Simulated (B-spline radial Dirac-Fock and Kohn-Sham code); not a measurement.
**EELS cross sections of the No N6 (4f5/2) edge**

System: neutral nobelium, configuration [Rn] 5f14 7s2. Method: the first Born approximation with generalised oscillator strengths from a Dirac-Hartree-Slater potential (longitudinal and transverse terms; continuum final states only, so no white lines or fine structure). Computed with a B-spline atomic structure program. The edge is taken at 653.8 eV (orbital energy of the model).

The run's input, task.json:

```json
{"items": [{
  "Z": 102,
  "q": 0,
  "cfg": [[1, 0, 2], [2, 0, 2], [2, 1, 6], [3, 0, 2], [3, 1, 6], [3, 2, 10], [4, 0, 2], [4, 1, 6], [4, 2, 10], [4, 3, 14], [5, 0, 2], [5, 1, 6], [5, 2, 10], [5, 3, 14], [6, 0, 2], [6, 1, 6], [7, 0, 2]],
  "A": 259,
  "rrms": 5.8989,
  "do": "eels",
  "beams": [[60, 20], [80, 10], [80, 50], [80, 100], [100, 5], [100, 10], [120, 5], [200, 5], [200, 20], [300, 5], [300, 10], [300, 20], [300, 50], [300, 100]]
}]}
```

Command: `python xray2_run.py task.json out`

Generalised oscillator strength df/dE of the whole subshell in 10⁻³ per eV, against momentum transfer:

| q (1/a₀) | 15 eV above | 50 eV above | 125 eV above | 150 eV above |
| --- | --- | --- | --- | --- |
| 0.0400 | 0.376 | 0.669 | 10.2 | 12.8 |
| 0.0695 | 0.376 | 0.670 | 10.2 | 12.8 |
| 0.121 | 0.377 | 0.670 | 10.1 | 12.8 |
| 0.210 | 0.379 | 0.673 | 10.1 | 12.8 |
| 0.365 | 0.385 | 0.681 | 10.1 | 12.7 |
| 0.634 | 0.403 | 0.703 | 9.90 | 12.5 |
| 1.10 | 0.455 | 0.770 | 9.41 | 11.9 |
| 1.91 | 0.576 | 0.936 | 8.13 | 10.3 |
| 3.33 | 0.735 | 1.20 | 5.46 | 6.93 |
| 5.78 | 0.593 | 1.02 | 2.20 | 2.66 |
| 10.0 | 0.203 | 0.284 | 0.433 | 0.490 |
| 17.5 | 0.0311 | 0.0410 | 0.0598 | 0.0673 |
| 30.3 | 0.00312 | 0.00437 | 0.00531 | 0.00564 |

As q goes to zero the values tend to the optical oscillator strength. At 150 eV above the edge the largest value on this grid is at q = 0.0400 per a₀; a free electron at rest would take up the loss of 804 eV at q = 7.69 per a₀, where the Bethe ridge forms once the loss is well above the edge energy.
